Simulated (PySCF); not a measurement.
The third ionisation energy along the noble gases

All values are computed (PySCF 2.14, energy differences of UHF-based or UKS calculations, no spin-orbit coupling). Values in eV. The last column holds reference values (NIST; (s) semi-empirical, (t) theoretical, else measured). Unmarked ones compare directly (S terms, centres of terms, or small fine structure); those marked * lie between the lowest fine-structure levels and include a spin-orbit shift.

| element | configurations | UHF | MP2 (valence) | CCSD (valence) | CCSD(T) (valence) | LDA | PBE0 | reference |
| --- | --- | --- | --- | --- | --- | --- | --- | --- |
| Ne (aug-cc-pVQZ-DK, spin-free X2C) | [He] 2s2 2p4 → [He] 2s2 2p3 | 61.824 | 63.166 | 63.197 | 63.218 | 63.637 | 63.727 | 63.423 * |
| Ar (aug-cc-pVQZ-DK, spin-free X2C) | [Ne] 3s2 3p4 → [Ne] 3s2 3p3 | 39.390 | 40.330 | 40.451 | 40.483 | 40.853 | 40.719 | 40.735 ± 0.012 (s) * |
| Kr (aug-cc-pVQZ-DK, spin-free X2C) | [Ar] 3d10 4s2 4p4 → [Ar] 3d10 4s2 4p3 | 34.330 | 35.170 | 35.299 | 35.327 | 35.833 | 35.538 | 35.838 ± 0.02 * |
| Xe (aug-cc-pVQZ-DK3, spin-free X2C) | [Kr] 4d10 5s2 5p4 → [Kr] 4d10 5s2 5p3 | 29.369 | 30.129 | 30.273 | 30.301 | 30.847 | 30.513 | 31.05 ± 0.04 (s) * |
| Rn (aug-cc-pVQZ-DK3, spin-free X2C) | [Xe] 4f14 5d10 6s2 6p4 → [Xe] 4f14 5d10 6s2 6p3 | 27.535 | 28.273 | 28.408 | 28.435 | n/a | n/a | 29.4 ± 1 (s) * |

For Rn a determinant mixes LS terms or the coupling is close to jj, so these rows are model values.

"Valence" correlates the outer s and p shells and, in groups 3 to 12 and the f block, the outer d or f shell, open or full, or the next shell where the ion has no valence electron left; the wider scheme adds the next inner shell.
